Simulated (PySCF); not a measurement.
A species of formula C8H12N2 has this rotational fingerprint, computed with PBE0/pcSseg-1 in PySCF (dipole) on a GFN2-xTB geometry, gas phase:

```
Rotational constants : A = 2837, B = 977.4, C = 776.2 MHz
Dipole components    : |μa| = 0.15 D, |μb| = 2.52 D, |μc| = 0.01 D
Inertial defect      : -44.06 u·Å²
κ                    : -0.80
```

Question: Which structure is it? (One computed conformer of each.)
A. `[CH3:1][c:2]1[cH:3][cH:4][c:5]([CH:6]([CH3:7])[CH3:8])[n:9][n:10]1` with C4–C5–C6–C7 119°
B. `[CH3:1][c:2]1[cH:3][n:4][n:5]([CH:6]2[CH2:7][CH2:8]2)[c:9]1[CH3:10]` with N4–N5–C6–C7 78°
C. `[cH:1]1[cH:2][n:3][n:4]([CH:5]2[CH2:6][CH2:7][CH2:8][CH2:9]2)[cH:10]1` with N3–N4–C5–C6 65°, N4–C5–C6–C7 -105°, C5–C6–C7–C8 -37°, C6–C7–C8–C9 44°, C7–C8–C9–C5 -34°
D. `[CH3:1][c:2]1[cH:3][n:4]([CH:5]2[CH2:6][CH2:7]2)[n:8][c:9]1[CH3:10]` with C3–N4–C5–C6 -136°
E. `[CH3:1][CH2:2][c:3]1[cH:4][c:5]([CH3:6])[n:7][n:8][c:9]1[CH3:10]` with C1–C2–C3–C4 87°
F. `[CH3:1][CH2:2][n:3]1[n:4][cH:5][cH:6][c:7]1[CH:8]1[CH2:9][CH2:10]1` with C1–C2–N3–N4 97°, C6–C7–C8–C9 36°

Answer: B. It is Cc1cnn(C2CC2)c1C, an asymmetric top, point group C1. The candidates at the same level (rigid rotor, commonest isotopes):

```tsv
SMILES	A (MHz)	B (MHz)	C (MHz)	μa (D)	μb (D)	μc (D)	Δ (u·Å²)	point group	rotor
CCn1nccc1C1CC1	1904	1172	813.8	1.83	2.19	0.15	-75.50	C1	asymmetric top
c1cnn(C2CCCC2)c1	3438	887.9	864.7	0.56	1.91	0.23	-131.71	C1	near-prolate asymmetric top
CCc1cc(C)nnc1C	2085	1073	759.3	2.60	3.53	0.78	-47.94	C1	asymmetric top
Cc1cnn(C2CC2)c1C	2837	977.4	776.2	0.15	2.52	0.01	-44.06	C1	asymmetric top
Cc1ccc(C(C)C)nn1	3313	794.4	745.6	0.57	3.62	0.00	-110.90	Cs	near-prolate asymmetric top
Cc1cn(C2CC2)nc1C	3005	869.6	718.6	0.24	1.72	0.02	-46.03	C1	asymmetric top
```

`c1cnn(C2CCCC2)c1` has A 21 % too high; `Cc1ccc(C(C)C)nn1` has B 19 % too low; `CCc1cc(C)nnc1C` has A 27 % too low; `Cc1cn(C2CC2)nc1C` has B 11 % too low; `CCn1nccc1C1CC1` has A 33 % too low. No structure here is proved a minimum.

Time and hardware: 6 timed runs behind this (PBE0/pcSseg-1 NMR shielding; inputs of 22 atoms) took 59 s to 3.1 min of wall time each (median 2.1 min), on one thread (processor not recorded).
